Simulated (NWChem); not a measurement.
Species: CH$_{7}$BO; SMILES of its parts CB.O

```xyz
10

B      0.7176     0.1568     0.0251
H      1.3983    -0.0621    -0.9468
H      1.2765    -0.0221     1.0862
C     -0.3093     1.3740    -0.0523
H     -1.0166     1.4233     0.7903
H     -0.8935     1.3965    -0.9817
H      0.2624     2.3128    -0.0173
O     -0.3247    -1.2872    -0.0369
H     -0.8770    -1.2636     0.7642
H      0.2743    -2.0462     0.0703
```
Atoms are numbered in this order, from 1.

Program: NWChem. Pople sets run with spherical d functions. All runs use the structure optimised with B3LYP/6-31G* (spherical d). Atomic charges in e: unrestrained fits to the electrostatic potential beside Mulliken populations; buried atoms are poorly determined by the fit.

### Question
What does the run give for Hartree-Fock/6-31G*? Quantities: ESP B1; Mulliken B1; ESP C4; Mulliken C4; ESP O8; Mulliken O8; relative RMS misfit of the potential (%).

### Answer
```yaml
ESP B1: 0.52
Mulliken B1: 0.34
ESP C4: -0.23
Mulliken C4: -0.67
ESP O8: -0.67
Mulliken O8: -0.85
relative RMS misfit of the potential (%): 17
```
